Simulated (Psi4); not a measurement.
C5H11 (SMILES [CH2]CCCC), doublet, at a GFN2-xTB geometry. Base run: HF/6-311++G** run with Psi4.

Psi4 was given this input:
```
memory 2 GB

molecule {
0 2
C    -1.86322084   -0.26249423    0.81633593
C    -0.98166494    0.83254935    0.38076256
C    -0.16223408    0.47199011   -0.86724929
C     0.79874315   -0.69281539   -0.62707033
C     1.97056503   -0.32541017    0.27536823
H    -2.04954554   -0.44739525    1.85550543
H    -2.40029132   -0.84043383    0.08905334
H    -1.58444871    1.72046316    0.12459824
H    -0.32066128    1.13388378    1.19589314
H    -0.85335877    0.20063816   -1.66841816
H     0.40285723    1.34766018   -1.19473533
H     0.24190779   -1.52052792   -0.18170466
H     1.18863768   -1.02981834   -1.59067616
H     2.65618177   -1.16518317    0.36401183
H     2.51746774    0.52111854   -0.13539365
H     1.62812360   -0.06332318    1.27298319
}

set {
  basis 6-311++g**
  reference uhf
}

energy('scf')
print_variables()
```

The base run was repeated with changes; each row names its change, and settings that it needs were set with it.

```csv
change,ΔE vs base (µEh),basis functions,orbitals kept,dipole (D),SCF cycles
base,0.0,187,187,0.14,9
s_orthogonalization = symmetric,0.0,187,187,0.14,9
s_tolerance = 1e-2 (with s_orthogonalization canonical),2083,187,165,0.14,10
s_tolerance = 1e-3 (with s_orthogonalization canonical),129,187,180,0.14,10
s_tolerance = 1e-6 (with s_orthogonalization canonical),0.0,187,187,0.14,9
puream = off,-219,192,192,0.14,9
s_tolerance = 1e-4 (with s_orthogonalization canonical),97.8,187,184,0.14,9
s_tolerance = 1e-5 (with s_orthogonalization canonical),0.0,187,187,0.14,9
s_orthogonalization = partialcholesky,0.0,187,187,0.14,9
```

Open shells are given as the SCF converged; they aren't shown to be the lowest states, and a large step between rows can be another state.
